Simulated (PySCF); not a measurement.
# Electron correlation in Zn (zinc, neutral)

[Ar] 3d10 4s1 4p1, high-spin 3P determinant (an excited configuration). Calculation: PySCF 2.14, in x2c-TZVPPall with one added diffuse shell each of s, p, d, f type (7s6p5d3f1g, 80 functions); scalar relativity by spin-free X2C-1e. Frozen: [Ne]; 20 electrons correlated.

```tsv
level	correlation energy (mhartree)
CCSD	-724.78
(T)	-16.31
CCSD(T)	-741.09
```

Diagnostics: T1 = 0.014, D1 = 0.0452, largest double amplitude 0.025.

**Question.** Is a single reference adequate?

**Answer.** Yes: T1 lies below 0.03 and no double amplitude reaches 0.07.

This basis was not built for core-valence correlation, so the inner-shell part is incomplete.
